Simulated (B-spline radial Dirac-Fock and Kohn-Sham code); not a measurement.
# Form factor and incoherent scattering function of Ac⁺

System: the Ac⁺ ion, [Rn] 5f1 7s1 (an excited configuration).

These are calculated numbers from a B-spline atomic structure program; the model is relativistic Hartree-Fock (Dirac-Fock) wave functions, averaged over the configuration. f₀ is the Fourier transform of the spherical electron density, S the Waller-Hartree incoherent function, and s = sin θ/λ.

```
s (Å⁻¹)      f₀       S
      0  88.000   0.000
   0.05  86.572   1.692
    0.1  83.122   4.830
   0.15  78.903   7.967
    0.2  74.538  10.972
   0.25  70.305  13.860
    0.3  66.365  16.610
   0.35  62.768  19.123
    0.4  59.484  21.377
   0.45  56.460  23.444
    0.5  53.648  25.408
    0.6  48.552  29.171
    0.7  44.094  32.714
    0.8  40.226  35.990
    0.9  36.869  38.972
      1  33.923  41.635
    1.1  31.294  43.986
    1.2  28.915  46.073
    1.4  24.781  49.707
    1.6  21.425  52.911
    1.8  18.820  55.839
      2  16.875  58.541
    2.5  13.856  64.354
      3  11.814  68.738
    3.5   9.930  71.911
      4   8.250  74.290
      5   5.989  77.725
      6   4.907  80.113
```

f₀ starts at the number of electrons, 88, and has fallen to half at s ≈ 0.70 Å⁻¹. The sum of ⟨r²⟩ over the electrons is 82.63 bohr².
